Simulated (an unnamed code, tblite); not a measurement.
Forces on C2H3CuF3N⁻ (relaxed from a model of [CuF3(NCMe)]-, whose bonding it doesn't keep) at its PBE-D4/def2-SVPD geometry. Total charge -1; doublet.

The xTB rows come from tblite. In the doublet geometry the species has come apart into loosely held pieces.

GFN1-xTB (tblite), largest force 2.61 eV/Å:

```xyz
10
positions Å, forces eV/Å
Cu   -1.851    1.144   -0.313   -0.176    0.116   -0.030
F    -1.105    0.628   -1.930   -0.006    0.015    0.079
F    -3.290    2.272   -0.572    0.129   -0.101    0.023
F    -1.540    0.860    1.493    0.014    0.004   -0.079
N     2.432   -2.620    0.487   -1.365    2.204   -0.323
C     1.811   -1.637    0.341    1.008   -1.780    0.249
C     1.042   -0.417    0.161   -0.135    0.291   -0.037
H     1.714    0.463    0.187   -0.270   -0.428   -0.005
H     0.281   -0.286    0.960    0.456   -0.189   -0.375
H     0.506   -0.406   -0.813    0.345   -0.131    0.498
```

GFN2-xTB (tblite), largest force 3.11 eV/Å:

```
Cu -0.249 0.180 -0.044
F -0.372 0.257 0.727
F 0.674 -0.521 0.121
F -0.174 0.152 -0.824
N -1.622 2.623 -0.384
C 0.903 -1.644 0.227
C 0.109 -0.116 0.022
H -0.238 -0.481 0.002
H 0.546 -0.258 -0.405
H 0.423 -0.193 0.558
```

r2SCAN-D4/def2-TZVPD (unnamed code), largest force 1.77 eV/Å:

```
Cu -0.206 0.157 -0.037
F -0.218 0.156 0.523
F 0.530 -0.412 0.095
F -0.078 0.081 -0.576
N -0.930 1.491 -0.220
C 0.736 -1.206 0.175
C -0.152 0.260 -0.037
H -0.254 -0.402 -0.005
H 0.330 -0.086 -0.309
H 0.241 -0.040 0.390
```

Wall times with 10 atoms in the input: r2SCAN-D4/def2-TZVPD single point in the unnamed code, 18 s on 4 threads, on Arm Neoverse V2. The times give a sense of scale. The hosts were shared, so the times are rough. The unnamed code was a development build.
